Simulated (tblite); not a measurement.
Compound: CH8O2PSi3 (doublet state).
Cartesian coordinates in Å at the GFN2-xTB level; atoms count from 1:
```
atom  x, y, z in Å
O1     1.9007    1.5297   -0.6958
C2     2.7430    0.8856   -0.1255
O3     2.5841   -0.2630    0.4535
Si4    1.1754   -1.1861    0.5862
P5    -0.5617    0.1627    0.7691
Si6   -2.2141   -1.3284    0.7403
Si7   -0.7276    1.2637   -1.1902
H8     3.7882    1.2367   -0.0401
H9     1.5455   -1.7652    1.8837
H10   -1.9034   -2.2996    1.7872
H11   -2.3356   -2.0192   -0.5442
H12   -3.4454   -0.6025    1.0413
H13    0.0048    0.5676   -2.2420
H14   -0.3939    2.6540   -0.9347
H15   -2.1643    1.1719   -1.5107
```

The geometry is computed with GFN2-xTB (gas phase). This method treats the open shell by occupation alone, without spin polarisation.

Take the most abundant isotopes and a rigid rotor. The values belong to one conformer with, in the numbering `[O:1]=[CH:2][O:3][SiH:4][P:5]([SiH3:6])[SiH3:7]`, O1–C2–O3–Si4 0°, C2–O3–Si4–P5 -34°, O3–Si4–P5–Si6 175°.

Task: Give the principal moments of inertia and the rotational constants in GHz.

Result: Ia = 279.16, Ib = 552.71, Ic = 777.82 u·Å²; 505379 MHz·u·Å²/I gives 1810, 914.4 and 649.7 MHz, that is A = 1.8104, B = 0.9144, C = 0.6497 GHz.

Task: Classify the top.

Result: An asymmetric top; Ray's κ = -0.544.

Task: What does the inertial defect say?

Result: Not planar: Δ = Ic − Ia − Ib = -54.05 u·Å². For a rigid frame Δ = −2 Σ m c², so Σ m c² = 27.03 u·Å² lies off the ab plane: 6.40 from hydrogen and 20.63 from heavier atoms. The atom farthest from that plane is 1.60 Å away.

Task: Give the other two planar moments, Paa and Pbb, and the rms extents of the mass along the axes.

Result: Paa = Σ m a² = (Ib + Ic − Ia)/2 = 525.69 and Pbb = Σ m b² = (Ia + Ic − Ib)/2 = 252.13 u·Å². With the mass M = 166.96 u, the rms extents √(P/M) along a, b and c are 1.77, 1.23, 0.40 Å.

Task: List the rotational levels J(Ka,Kc) to J = 5 (cm⁻¹).

Result: Above 0(0,0):
J = 1: 1(0,1) 0.0522, 1(1,1) 0.0821, 1(1,0) 0.0909
J = 2: 2(0,2) 0.1548, 2(1,2) 0.1776, 2(1,1) 0.2041, 2(2,1) 0.2937, 2(2,0) 0.2954
J = 3: 3(0,3) 0.3050, 3(1,3) 0.3199, 3(1,2) 0.3726, 3(2,2) 0.4502, 3(2,1) 0.4583, 3(3,1) 0.6227, 3(3,0) 0.6229
J = 4: 4(0,4) 0.4996, 4(1,4) 0.5081, 4(1,3) 0.5950, 4(2,3) 0.6576, 4(2,2) 0.6797, 4(3,2) 0.8342, 4(3,1) 0.8356, 4(4,1) 1.0719, 4(4,0) 1.0719
J = 5: 5(0,5) 0.7370, 5(1,5) 0.7413, 5(1,4) 0.8683, 5(2,4) 0.9147, 5(2,3) 0.9602, 5(3,3) 1.0991, 5(3,2) 1.1044, 5(4,2) 1.3365, 5(4,1) 1.3366, 5(5,1) 1.6417, 5(5,0) 1.6417
The levels of one J sum to (2J + 1)J(J + 1)(A + B + C)/3.

Task: Estimate the classical rotational partition function at 100 K, 200 K and 298.15 K.

Result: Point group C1, symmetry number σ = 1; q = (√π/σ)·√((kT/h)³/(ABC)), k/h = 20836.6 MHz/K: 163000 at 100 K, 460000 at 200 K, 837000 at 298.15 K.

For this open shell read J as N, the rotation without spin; fine and hyperfine splittings come on top. Its GFN2-xTB frequencies are all real (lowest 33 cm⁻¹). No vibrational averaging or centrifugal distortion is included, and the geometry carries the error of its method.

Wall times with 15 atoms in the input: GFN2-xTB harmonic vibrations run, 2.3 s; GFN2-xTB geometry optimisation, 5.4 s. They ran on one thread of Intel Xeon at 2.5 GHz. This isn't a like-for-like benchmark. The hosts were shared with other jobs, which can slow a run.
